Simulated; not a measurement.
## A barrier at the coupled-cluster level

Start structure (CH₅BF₂O, closed shell), relaxed at PBE0-D4/def2-TZVP:

B1  (-0.685, -0.063, -1.216)
H2  (-0.255, 0.307, -2.280)
F3  (-1.740, 0.608, -0.690)
F4  (-0.737, -1.415, -1.023)
H5  (1.395, 0.014, -0.503)
O6  (0.583, 0.413, -0.169)
C7  (0.402, 0.083, 1.221)
H8  (-0.520, 0.568, 1.526)
H9  (1.243, 0.481, 1.788)
H10  (0.315, -0.996, 1.347)
(Å)

The step: BHF₂ ([F][BH][F]) + CH₄O ([CH3][OH]) → CH₃BF₂O ([CH3][O][B]([F])[F]) + H₂; bonds formed: H2–H5; dative contacts that become bonds: B1–O6; bonds broken: B1–H2, H5–O6. Basis: def2-TZVPP and def2-QZVPP; cores frozen in the correlated methods. Extrapolation: Hartree–Fock as exp(−7.88 √X), correlation as X^−2.97. Energies below are by CCSD(T) at an estimated basis limit (MP2 extrapolated from triple and quadruple zeta, plus CCSD(T) − MP2 in triple zeta).

(1) What are the electronic barrier and the energy of the step, from the start structure to the end structure? (Judge from chemistry; the value comes from the calculation.)

No T1 diagnostic of these runs exceeds 0.013.

## Answers

(1) By the calculation: Barrier 130.3 kJ/mol; step energy -69.1 kJ/mol (downhill); reverse barrier, their difference, 199.5 kJ/mol. Barrier and step energy count from the start structure, the reverse barrier from the end structure.

The saddle point: One imaginary mode of 1427i cm⁻¹.
| pair | start (Å) | saddle (Å) | end (Å) |
| --- | --- | --- | --- |
| B1–O6 | 1.71 | 1.53 | 1.34 |
| H2–H5 | 2.44 | 1.04 | 0.75 |
| B1–H2 | 1.21 | 1.40 | 2.99 |
| H5–O6 | 0.96 | 1.24 | 3.10 |

Zero-point energy (harmonic, PBE0-D4): ZPE is 192.8 kJ/mol at the start and 178.8 kJ/mol at the saddle, so the barrier goes from 130.3 to 116.4 kJ/mol.

The step is the kind of ligand exchange by which a precursor binds to a hydroxyl group, or is hydrolysed, in atomic layer deposition of oxides.

Labels in which every atom is bracketed show which atoms are joined, not bond orders.

For scale, one of the runs: CCSD(T)/def2-TZVPP, 225 basis functions, launched by `dft run in.yaml --threads 4 --pin off --events-out ev --progress --plain --max-ram 9574MiB`. Hardware: 4 CPU threads of an Intel Xeon, shared host. Wall time 2.5 min; peak host memory 4.1 GiB.
